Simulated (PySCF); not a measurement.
BH4, SMILES [BH4-], charge -1. Atoms are numbered in the order given.

```xyz
5

B      0.0000     0.0000     0.0000
H      0.7170    -0.7170    -0.7170
H     -0.7170    -0.7170     0.7170
H     -0.7170     0.7170    -0.7170
H      0.7170     0.7170     0.7170
```
Charge -1, spin multiplicity 1.

The structure is a stationary point at ωB97X-D3(BJ)/def2-TZVPD.

Method: M06-2X/def2-TZVPD (PySCF).

Mulliken values depend strongly on the basis, most of all with diffuse functions as here. Atomic charges (e):

| atom | meta-Löwdin | IAO | Mulliken |
|---|---|---|---|
| B1 | -0.71 | (withheld) | -0.75 |
| H2 | -0.07 | (withheld) | -0.06 |
| H3 | -0.07 | (withheld) | -0.06 |
| H4 | -0.07 | (withheld) | -0.06 |
| H5 | -0.07 | (withheld) | -0.06 |

What belongs in the gaps? (Estimate from the structure and the level; the computed values follow.)


- B1, IAO: -0.70
- H2, IAO: -0.07
- H3, IAO: -0.07
- H4, IAO: -0.07
- H5, IAO: -0.07
